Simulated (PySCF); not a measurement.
Isomers of C6H10N2Si.

All values: PBE0/pcSseg-1 (PySCF) at GFN2-xTB geometries, gas phase, one conformer each.

Problem. Rank by LUMO energy, highest first.
A. `[CH:1]#[C:2][Si@@H:3]([C:4]#[N:5])[CH2:6][CH2:7][NH:8][CH3:9]` with C2–Si3–C6–C7 59°, Si3–C6–C7–N8 173°, C6–C7–N8–C9 178°
B. `[N:1]#[C:2][CH2:3][SiH2:4][NH:5][C@@H:6]1[C@@H:7]2[CH2:8][C@H:9]12` with C2–C3–Si4–N5 -175°, C3–Si4–N5–C6 180°, Si4–N5–C6–C7 -54°
C. `[cH:1]1[n:2][c:3]([CH:4]2[CH2:5][SiH2:6][CH2:7]2)[cH:8][nH:9]1` with N2–C3–C4–C5 54°, C3–C4–C5–Si6 -97°, C4–C5–Si6–C7 -15°, C5–Si6–C7–C4 15°, C3–C4–C7–Si6 97°
D. `[CH2:1]=[N:2][CH2:3][SiH2:4][n:5]1[cH:6][cH:7][cH:8][cH:9]1` with C1–N2–C3–Si4 109°, N2–C3–Si4–N5 61°, C3–Si4–N5–C6 95°
E. `[CH3:1][CH2:2][c:3]1[cH:4][cH:5][c:6]([SiH3:7])[n:8][n:9]1` with C1–C2–C3–C4 84°
F. `[CH3:1][NH:2][C@@H:3]1[SiH2:4][C@@:5]12[CH2:6][C@@H:7]2[C:8]#[N:9]` with C1–N2–C3–Si4 -83°

Solution. C (0.76 eV), B (0.62 eV), F (-0.16 eV), D (-0.50 eV), A (-0.75 eV), E (-1.42 eV).

Problem. Rank by the lowest Hirshfeld charge on any atom, lowest value first.
A. `[cH:1]1[cH:2][n:3]([C@@H:4]2[CH2:5][CH2:6][SiH2:7]2)[cH:8][n:9]1` with C2–N3–C4–C5 -124°, N3–C4–C5–C6 -131°, C4–C5–C6–Si7 9°, C5–C6–Si7–C4 -7°, N3–C4–Si7–C6 126°
B. `[CH3:1][NH:2][C@@H:3]1[SiH2:4][C@@:5]12[CH2:6][C@@H:7]2[C:8]#[N:9]` with C1–N2–C3–Si4 -83°
C. `[CH2:1]=[N:2][CH2:3][SiH2:4][n:5]1[cH:6][cH:7][cH:8][cH:9]1` with C1–N2–C3–Si4 109°, N2–C3–Si4–N5 61°, C3–Si4–N5–C6 95°
D. `[CH3:1][CH2:2][c:3]1[cH:4][cH:5][c:6]([SiH3:7])[n:8][n:9]1` with C1–C2–C3–C4 84°
E. `[CH:1]#[C:2][C:3](=[CH2:4])[C@H:5]1[CH2:6][NH:7][SiH2:8][NH:9]1` with C2–C3–C5–C6 77°, C3–C5–C6–N7 158°, C5–C6–N7–Si8 -31°, C6–N7–Si8–N9 13°, N7–Si8–N9–C5 9°
F. `[CH:1]#[C:2][Si@@H:3]([C:4]#[N:5])[CH2:6][CH2:7][NH:8][CH3:9]` with C2–Si3–C6–C7 59°, Si3–C6–C7–N8 173°, C6–C7–N8–C9 178°

Solution. E (-0.255 e), B (-0.239 e), A (-0.218 e), F (-0.198 e), C (-0.137 e), D (-0.114 e).

Problem. Rank by dipole moment, highest first.
A. `[N:1]#[C:2][SiH2:3][C@@H:4]1[CH2:5][CH:6]=[N:7][CH2:8][CH2:9]1` with C2–Si3–C4–C5 -68°, Si3–C4–C5–C6 -76°, C4–C5–C6–N7 -19°, C6–N7–C8–C9 -11°, N7–C8–C9–C4 42°
B. `[CH:1]#[C:2][C:3](=[CH2:4])[C@H:5]1[CH2:6][NH:7][SiH2:8][NH:9]1` with C2–C3–C5–C6 77°, C3–C5–C6–N7 158°, C5–C6–N7–Si8 -31°, C6–N7–Si8–N9 13°, N7–Si8–N9–C5 9°
C. `[CH:1]#[C:2][Si@@H:3]([C:4]#[N:5])[CH2:6][CH2:7][NH:8][CH3:9]` with C2–Si3–C6–C7 59°, Si3–C6–C7–N8 173°, C6–C7–N8–C9 178°
D. `[cH:1]1[n:2][c:3]([CH:4]2[CH2:5][SiH2:6][CH2:7]2)[cH:8][nH:9]1` with N2–C3–C4–C5 54°, C3–C4–C5–Si6 -97°, C4–C5–Si6–C7 -15°, C5–Si6–C7–C4 15°, C3–C4–C7–Si6 97°
E. `[CH3:1][NH:2][C@@H:3]1[SiH2:4][C@@:5]12[CH2:6][C@H:7]2[C:8]#[N:9]` with C1–N2–C3–Si4 -78°
F. `[CH2:1]=[N:2][CH2:3][SiH2:4][n:5]1[cH:6][cH:7][cH:8][cH:9]1` with C1–N2–C3–Si4 109°, N2–C3–Si4–N5 61°, C3–Si4–N5–C6 95°

Solution. C (4.63 D), E (4.34 D), D (3.94 D), A (3.38 D), F (2.91 D), B (0.31 D).

All values together:

```json
{"SMILES": "CN[C@@H]1[SiH2][C@@]12C[C@@H]2C#N", "μ (D)": "4.26", "HOMO (eV)": "-6.15", "LUMO (eV)": "-0.16", "lowest IAO charge (e)": "-0.381 (N)", "highest IAO charge (e)": "+0.571 (Si)", "lowest Hirshfeld charge (e)": "-0.239 (N)", "highest Hirshfeld charge (e)": "+0.288 (Si)"}
{"SMILES": "C#C[Si@@H](C#N)CCNC", "μ (D)": "4.63", "HOMO (eV)": "-6.69", "LUMO (eV)": "-0.75", "lowest IAO charge (e)": "-0.536 (C)", "highest IAO charge (e)": "+0.927 (Si)", "lowest Hirshfeld charge (e)": "-0.198 (N)", "highest Hirshfeld charge (e)": "+0.432 (Si)"}
{"SMILES": "C#C[C@H](C#N)C[SiH2]NC", "μ (D)": "2.57", "HOMO (eV)": "-6.68", "LUMO (eV)": "0.10", "lowest IAO charge (e)": "-0.679 (N)", "highest IAO charge (e)": "+0.890 (Si)", "lowest Hirshfeld charge (e)": "-0.249 (N)", "highest Hirshfeld charge (e)": "+0.358 (Si)"}
{"SMILES": "CN[C@@H]1[SiH2][C@@]12C[C@H]2C#N", "μ (D)": "4.34", "HOMO (eV)": "-5.96", "LUMO (eV)": "-0.25", "lowest IAO charge (e)": "-0.368 (N)", "highest IAO charge (e)": "+0.549 (Si)", "lowest Hirshfeld charge (e)": "-0.231 (N)", "highest Hirshfeld charge (e)": "+0.274 (Si)"}
{"SMILES": "C#CC(=C)[C@H]1CN[SiH2]N1", "μ (D)": "0.31", "HOMO (eV)": "-6.62", "LUMO (eV)": "-0.73", "lowest IAO charge (e)": "-0.693 (N)", "highest IAO charge (e)": "+1.019 (Si)", "lowest Hirshfeld charge (e)": "-0.255 (N)", "highest Hirshfeld charge (e)": "+0.401 (Si)"}
{"SMILES": "CCc1ccc([SiH3])nn1", "μ (D)": "3.76", "HOMO (eV)": "-6.56", "LUMO (eV)": "-1.42", "lowest IAO charge (e)": "-0.412 (C)", "highest IAO charge (e)": "+0.620 (Si)", "lowest Hirshfeld charge (e)": "-0.114 (C)", "highest Hirshfeld charge (e)": "+0.314 (Si)"}
{"SMILES": "c1nc(C2C[SiH2]C2)c[nH]1", "μ (D)": "3.94", "HOMO (eV)": "-6.46", "LUMO (eV)": "0.76", "lowest IAO charge (e)": "-0.539 (C)", "highest IAO charge (e)": "+0.740 (Si)", "lowest Hirshfeld charge (e)": "-0.173 (N)", "highest Hirshfeld charge (e)": "+0.331 (Si)"}
{"SMILES": "N#CC[SiH2]N[C@@H]1[C@@H]2C[C@@H]21", "μ (D)": "5.65", "HOMO (eV)": "-7.21", "LUMO (eV)": "0.62", "lowest IAO charge (e)": "-0.690 (N)", "highest IAO charge (e)": "+0.934 (Si)", "lowest Hirshfeld charge (e)": "-0.244 (N)", "highest Hirshfeld charge (e)": "+0.388 (Si)"}
{"SMILES": "c1cn([C@@H]2CC[SiH2]2)cn1", "μ (D)": "4.48", "HOMO (eV)": "-6.43", "LUMO (eV)": "-0.23", "lowest IAO charge (e)": "-0.548 (C)", "highest IAO charge (e)": "+0.729 (Si)", "lowest Hirshfeld charge (e)": "-0.218 (N)", "highest Hirshfeld charge (e)": "+0.355 (Si)"}
{"SMILES": "[SiH3]NNc1ccccc1", "μ (D)": "0.74", "HOMO (eV)": "-5.94", "LUMO (eV)": "-0.09", "lowest IAO charge (e)": "-0.586 (N)", "highest IAO charge (e)": "+0.740 (Si)", "lowest Hirshfeld charge (e)": "-0.197 (N)", "highest Hirshfeld charge (e)": "+0.342 (Si)"}
{"SMILES": "C=NC[SiH2]n1cccc1", "μ (D)": "2.91", "HOMO (eV)": "-6.07", "LUMO (eV)": "-0.50", "lowest IAO charge (e)": "-0.438 (C)", "highest IAO charge (e)": "+0.909 (Si)", "lowest Hirshfeld charge (e)": "-0.137 (N)", "highest Hirshfeld charge (e)": "+0.404 (Si)"}
{"SMILES": "N#C[SiH2][C@@H]1CC=NCC1", "μ (D)": "3.38", "HOMO (eV)": "-7.07", "LUMO (eV)": "-0.51", "lowest IAO charge (e)": "-0.365 (C)", "highest IAO charge (e)": "+0.731 (Si)", "lowest Hirshfeld charge (e)": "-0.202 (N)", "highest Hirshfeld charge (e)": "+0.380 (Si)"}
```

Conformers: `[CH3:1][NH:2][C@@H:3]1[SiH2:4][C@@:5]12[CH2:6][C@@H:7]2[C:8]#[N:9]` with C1–N2–C3–Si4 -83°; `[CH:1]#[C:2][Si@@H:3]([C:4]#[N:5])[CH2:6][CH2:7][NH:8][CH3:9]` with C2–Si3–C6–C7 59°, Si3–C6–C7–N8 173°, C6–C7–N8–C9 178°; `[CH:1]#[C:2][C@H:3]([C:4]#[N:5])[CH2:6][SiH2:7][NH:8][CH3:9]` with C2–C3–C6–Si7 64°, C3–C6–Si7–N8 82°, C6–Si7–N8–C9 175°; `[CH3:1][NH:2][C@@H:3]1[SiH2:4][C@@:5]12[CH2:6][C@H:7]2[C:8]#[N:9]` with C1–N2–C3–Si4 -78°; `[CH:1]#[C:2][C:3](=[CH2:4])[C@H:5]1[CH2:6][NH:7][SiH2:8][NH:9]1` with C2–C3–C5–C6 77°, C3–C5–C6–N7 158°, C5–C6–N7–Si8 -31°, C6–N7–Si8–N9 13°, N7–Si8–N9–C5 9°; `[CH3:1][CH2:2][c:3]1[cH:4][cH:5][c:6]([SiH3:7])[n:8][n:9]1` with C1–C2–C3–C4 84°; `[cH:1]1[n:2][c:3]([CH:4]2[CH2:5][SiH2:6][CH2:7]2)[cH:8][nH:9]1` with N2–C3–C4–C5 54°, C3–C4–C5–Si6 -97°, C4–C5–Si6–C7 -15°, C5–Si6–C7–C4 15°, C3–C4–C7–Si6 97°; `[N:1]#[C:2][CH2:3][SiH2:4][NH:5][C@@H:6]1[C@@H:7]2[CH2:8][C@H:9]12` with C2–C3–Si4–N5 -175°, C3–Si4–N5–C6 180°, Si4–N5–C6–C7 -54°; `[cH:1]1[cH:2][n:3]([C@@H:4]2[CH2:5][CH2:6][SiH2:7]2)[cH:8][n:9]1` with C2–N3–C4–C5 -124°, N3–C4–C5–C6 -131°, C4–C5–C6–Si7 9°, C5–C6–Si7–C4 -7°, N3–C4–Si7–C6 126°; `[SiH3:1][NH:2][NH:3][c:4]1[cH:5][cH:6][cH:7][cH:8][cH:9]1` with Si1–N2–N3–C4 -65°, N2–N3–C4–C5 -27°; `[CH2:1]=[N:2][CH2:3][SiH2:4][n:5]1[cH:6][cH:7][cH:8][cH:9]1` with C1–N2–C3–Si4 109°, N2–C3–Si4–N5 61°, C3–Si4–N5–C6 95°; `[N:1]#[C:2][SiH2:3][C@@H:4]1[CH2:5][CH:6]=[N:7][CH2:8][CH2:9]1` with C2–Si3–C4–C5 -68°, Si3–C4–C5–C6 -76°, C4–C5–C6–N7 -19°, C6–N7–C8–C9 -11°, N7–C8–C9–C4 42°.

Timing: 12 timed runs behind this (PBE0/pcSseg-1 NMR shielding; inputs of 19 atoms) needed 31 to 87 s of wall time each (median 69 s), on one thread of various Arm Neoverse and Intel Xeon processors. The hosts were shared with other jobs.
